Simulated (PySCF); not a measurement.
I₃Pb (SMILES [I][Pb-]([I])[I]), charge -1, singlet, geometry from GFN2-xTB (such geometries of metal compounds can be far from the true shape) (core potentials on I, Pb).

Here is a job for PySCF.
```python
from pyscf import gto, scf

mol = gto.M(
    atom='''
Pb   -0.00801113   -0.00941235    0.81054775
I     0.42898299   -2.52528977   -0.44320013
I     1.98287322    1.63760001   -0.37950125
I    -2.39946163    0.90225226   -0.43135362
''',
    basis='def2-svp',
    ecp={'I': 'def2-svp', 'Pb': 'def2-svp'},
    charge=-1,
    verbose=4,
)

mf = scf.RHF(mol)
mf = mf.density_fit(auxbasis='def2-universal-jkfit')
mf.kernel()
```

### Question
What does this run give for the number of basis functions, nuclear repulsion energy, HOMO energy?

### Answer

```yaml
number_of_basis_functions: 104
nuclear_repulsion_energy: 530.2071 Eh
HOMO energy: -4.43 eV
```
